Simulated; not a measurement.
All-electron atom: Cs3+ in [Kr] 4d10 5s1.5 5p4 5d0.5 (fractional occupations, a model configuration).

Calculated with a radial shooting solver on a logarithmic mesh with Libxc functionals: scalar-relativistic Kohn-Sham, PBE, spin-polarised, spherical densities, point nucleus; open shells are filled with parallel spins first (spin-orbit coupling, left out, can overturn this in heavy ions).

Energy parts (eV):
| part | energy |
|---|---|
| total | -211816.97 |
| kinetic | 223184.45 |
| electron-nucleus | -510975.87 |
| Hartree | 81173.23 |
| exchange-correlation | -5198.78 |

Orbitals (lengths in bohr, moments of r in powers of bohr):
| orbital | occ. | eigenvalue (eV) | <r> |
|---|---|---|---|
| 1s up | 1 | -35832.71 | 0.02611 |
| 1s down | 1 | -35832.56 | 0.02611 |
| 2s up | 1 | -5647.769 | 0.1121 |
| 2s down | 1 | -5647.673 | 0.1121 |
| 2p up | 3 | -5069.502 | 0.09821 |
| 2p down | 3 | -5069.371 | 0.09821 |
| 3s up | 1 | -1199.498 | 0.2990 |
| 3s down | 1 | -1199.361 | 0.2990 |
| 3p up | 3 | -1013.428 | 0.2970 |
| 3p down | 3 | -1013.275 | 0.2970 |
| 3d up | 5 | -740.3879 | 0.2735 |
| 3d down | 5 | -740.2356 | 0.2735 |
| 4s up | 1 | -252.0824 | 0.6943 |
| 4s down | 1 | -251.7548 | 0.6942 |
| 4p up | 3 | -192.5564 | 0.7388 |
| 4p down | 3 | -192.2139 | 0.7382 |
| 4d up | 5 | -105.8929 | 0.8343 |
| 4d down | 5 | -105.4069 | 0.8306 |
| 4f up | 0 | -20.5509 | 1.512 |
| 4f down | 0 | -18.9873 | 1.469 |
| 5s up | 1 | -56.3284 | 1.664 |
| 5s down | 0.5 | -53.7780 | 1.658 |
| 5p up | 3 | -41.7214 | 1.895 |
| 5p down | 1 | -39.0774 | 1.906 |
| 5d up | 0.5 | -22.8982 | 2.542 |
| 5d down | 0 | -20.7526 | 2.634 |
| 6s up | 0 | -19.8803 | 3.601 |
| 6s down | 0 | -18.7111 | 3.649 |

The highest occupied level is 5d up at -22.898 eV. Summed over all electrons, <r^2> = 39.15 bohr^2, which gives a Langevin (diamagnetic) susceptibility term of -31 x 10^-6 cm^3/mol.

Cost: the calculation behind this took 0.26 s (wall time) on one thread (processor not recorded).
